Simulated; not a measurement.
`[CH3][AlH][SiH2][AlH2]` + `NC(O)=S` → `NC(=S)[O][AlH2]` + `[CH3][AlH][SiH3]`  (cleavage of the Al–Si bond)

Isolated molecules relaxed with PBE0-D4/def2-TZVP; ΔE leaves out vibrations. CCSD(T)/CBS is the MP2 limit (def2-TZVPP, def2-QZVPP) plus CCSD(T) − MP2 in def2-TZVPP, frozen cores. Functionals use def2-TZVPP. One conformer a species, not always the lowest.

`[CH3][AlH][SiH2][AlH2]`:

```xyz
12

C    -1.606   -0.312   -1.840
Al   -0.943   -0.989   -0.133
Si    0.154    0.489    1.481
Al    2.539    0.678    1.008
H    -1.495    0.769   -1.952
H    -2.665   -0.559   -1.967
H    -1.077   -0.794   -2.670
H    -1.045   -2.547    0.185
H    -0.049   -0.013    2.873
H    -0.460    1.850    1.391
H     3.053    1.710   -0.088
H     3.594   -0.280    1.713
```

`NC(O)=S`:

Cartesian coordinates in Å:
```
N -0.509 -0.811 0.416
C 0.140 0.301 0.063
O 0.429 0.296 -1.243
S 0.548 1.536 1.073
H -0.782 -0.929 1.373
H -0.720 -1.519 -0.266
H 0.893 1.126 -1.415
```

`NC(=S)[O][AlH2]`:

Z-matrix (Å, degrees):
```
N
C 1 1.348
H 1 1.006 2 122.0
H 1 1.003 2 118.2 3 -179.8
S 2 1.642 1 123.0 3 179.9
O 2 1.327 1 114.5 3 -0.2
Al 6 1.706 2 142.0 1 0.3
H 7 1.568 6 116.8 2 180.0
H 7 1.583 6 116.2 2 -0.0
```

`[CH3][AlH][SiH3]`:

Cartesian coordinates in Å:
```
C 1.172 -1.406 -0.536
Al -0.258 -0.640 0.552
Si -0.982 1.688 0.210
H 0.820 -2.309 -1.049
H 1.566 -0.721 -1.290
H 2.004 -1.722 0.102
H -0.945 -1.543 1.669
H -1.448 1.901 -1.193
H 0.156 2.632 0.422
H -2.087 2.120 1.112
```

```csv
level,ΔE (eV)
PBE-D4,-0.68
ωB97X-V,-0.90
CCSD(T)/def2-TZVPP,-0.91
HF/def2-QZVPP,-1.13
```

What does CCSD(T)/CBS give? (An estimate is asked.)

Computed: -0.92 eV. The listed levels differ from it by 0.24, 0.02, 0.01, -0.21 eV.

Largest T1 diagnostic among the species: 0.017.

From PBE to PBE0 (25 % exact exchange), in def2-TZVPP and without D4, ΔE moves by −0.04 eV. In def2-TZVPP, CCSD(T) changes the Hartree–Fock value by +0.19 eV (the triples alone add +0.03 eV) and MP2 changes it by +0.13 eV.

CCSD(T)/CBS has its own doubt, a few kJ/mol and more with outer-core shells, so smaller differences from it don't rank the levels.

Wall times of runs on species here (7 to 12 atoms): PBE-D4/def2-TZVPP single point (4 runs), 1.8 to 2.8 s each on 2 to 4 threads; PBE0-D4/def2-TZVPP single point (4 runs), 2 to 3.1 s each on 2 to 4 threads; wB97X-V/def2-TZVPP single point (4 runs), 5.5 to 9 s each on 2 to 4 threads; PBE0-D4/def2-TZVP relaxation (4 runs), 13 to 26 s each on 2 to 4 threads; CCSD(T)/def2-TZVPP single point (4 runs), 47 to 75 s each on 2 to 4 threads; PBE0-D4/def2-TZVP vibrational analysis (2 runs), 78 s to 1.8 min each on 2 threads. They ran on Arm Neoverse V1 or Arm Neoverse V2 (where recorded). Some hosts were shared, and the program was a development build.
